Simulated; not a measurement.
Isomers of C2H4BBr, relaxed with PBE0-D4/def2-TZVP; electronic energies, one conformer each and not always the lowest. Functionals use def2-TZVPP; CBS adds triple-zeta CCSD(T) − MP2 to the MP2 limit of def2-TZVPP and def2-QZVPP.

Outer-core shells of Br are correlated without core-valence functions. Scalar relativity is left out up to krypton. Spin–orbit coupling is left out.

**Question.** Order them by energy at frozen-core CCSD(T)/CBS, lowest first. (Best estimate.)
A. `C=CBBr`
B. `BrB1CC1`
C. `BrC1BC1`
D. `BC(=C)Br`

**Answer.** A (0.0 kcal/mol), B (15.8 kcal/mol), D (34.2 kcal/mol), C (48.6 kcal/mol).

**Question.** How do r2SCAN-D4, MP2/CBS(def2), PBE0-D4, PBE-D4 place them (kcal/mol, against `C=CBBr`)? (An estimate is asked.)

**Answer.** The calculation gave: 
```csv
isomer,r2SCAN-D4,MP2/CBS(def2),PBE0-D4,PBE-D4
`BrB1CC1`,12.1,13.7,10.7,11.5
`BC(=C)Br`,34.4,34.5,34.2,33.3
`BrC1BC1`,45.6,47.1,44.0,44.1
```

Wall times of runs on species here: PBE0-D4/def2-TZVP vibrational analysis (4 runs), 2.2 to 2.5 min each. They ran on 2 threads of various Arm Neoverse and Intel Xeon processors. Shared hosts; development build.
